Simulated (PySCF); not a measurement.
Molecule: `CNc1cccc(F)c1`, C₇H₈FN.

Cartesian coordinates in Å; atom numbers follow the order of the lines, from 1:
```xyz
17

C    -2.574    0.649   -0.055
N    -1.600   -0.339   -0.450
C    -0.276   -0.254   -0.103
C     0.560   -1.360   -0.302
C     1.906   -1.295   -0.013
C     2.471   -0.130    0.483
C     1.638    0.954    0.673
F     2.160    2.106    1.158
C     0.286    0.922    0.398
H    -2.632    0.771    1.033
H    -2.323    1.613   -0.500
H    -3.551    0.347   -0.426
H    -1.949   -1.276   -0.569
H     0.133   -2.275   -0.688
H     2.529   -2.163   -0.172
H     3.520   -0.061    0.719
H    -0.305    1.803    0.578
```

Frames of a GFN2-xTB Langevin trajectory at 300 K; GIAO PBE0/pcSseg-1 shieldings in PySCF 2.14.0 with density-fitted response routines, gas phase, non-relativistic; equivalent atoms averaged within each frame.

References, each an isolated molecule treated in the same way: 13C (σref 186.93), 1H (σref 31.72) vs TMS; 15N (σref 267.73) against NH3; 19F (σref 170.95) against CFCl3. The references are static minima.

**Question.** How do the shifts (ppm) fluctuate along the trajectory?

**Answer.** 
```csv
time (fs),C7,C3,C5,C4,C6,C9,C1,N2,F8,H17
250,176.7,156.0,139.3,112.4,110.0,103.3,30.9,67.0,-100.0,7.18
425,178.3,164.9,139.5,112.4,113.6,102.1,33.7,89.2,-117.8,6.11
625,172.8,158.9,132.0,116.7,113.6,102.8,32.7,99.5,-118.2,6.68
800,176.7,161.2,133.6,112.7,104.4,102.4,30.1,85.8,-104.0,5.92
1000,175.3,157.1,133.9,113.5,112.8,99.5,33.7,76.7,-102.0,6.65
mean of frames,176.0,159.6,135.7,113.6,110.9,102.0,32.2,83.7,-108.4,6.51
standard deviation,2.0,3.5,3.5,1.8,3.9,1.5,1.6,12.4,8.8,0.50
```

5 frames give an uncertainty of the mean of about the standard deviation over 2.2 at best, since frames this close in time may not be independent; classical motion lacks zero-point vibration, and the reference would need the same averaging.

Cost: 5 timed runs behind this (PBE0/pcSseg-1 NMR shielding; inputs of 17 atoms) needed 32 to 34 s of wall time each (median 33 s), on one thread of Arm Neoverse V1. The hosts were shared with other jobs.
